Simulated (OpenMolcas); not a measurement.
A calculation on At⁵⁺.

| Quantity | Value |
| --- | --- |
| Program | OpenMolcas 26.06 |
| Method | SS-CASPT2, IPEA 0.25 Eh, imaginary shift 0.1 Eh (closed shells correlated: 5d) |
| Basis | ANO-RCC-VQZP [9s8p6d4f3g] |
| Scalar Hamiltonian | DKH2, point nucleus |
| Active space | 2 electrons in 4 orbitals (6s 6p) |
| State averaging | 2S+1 = 3 even, 3 roots; 2S+1 = 1 even, 7 roots; 2S+1 = 3 odd, 3 roots; 2S+1 = 1 odd, 3 roots |
| Spin-orbit coupling | RASSI with atomic mean-field integrals over the reference wave functions, term energies averaged over their components |

**Question.** Which level of the active space comes out lowest?

**Answer.** 6s2 1S0, with 100 % of that term.

**Question.** How high does 6s 6p 1P* 1 lie?

**Answer.** 149870 cm-1 above the lowest level.

**Question.** How high does 6s 6p 3P* 1 lie?

**Answer.** 102700 cm-1 above the lowest level.

**Question.** How high does 6s 6p 3P* 0 lie?

**Answer.** 96710 cm-1 above the lowest level.

**Question.** The level at 249620 cm-1 has J = 2. What is it made of, and what is its g factor?

**Answer.** 64 % 6p2 1D2, 36 % 6p2 3P; g = 1.182, against 1.000 from Landé's formula for the pure leading term.

Term energies are means over components that CASPT2 splits; among the terms shown or strongly mixed into the levels shown the widest spread is 860 cm-1 (6p2 1D). Over all roots computed the reference weight is 0.87 to 0.95; the roots of lowest weight are the least certain, and an intruder state may touch them. The ¹D term of p² mixes with s d, which this space lacks. Spin-orbit splittings of 6p shells tend to come out small when the coupling is added on scalar orbitals. Levels of configurations outside the active space are missing.

* marks odd parity.

Run time: the OpenMolcas run behind this took 8.4 s on one thread (processor not recorded).
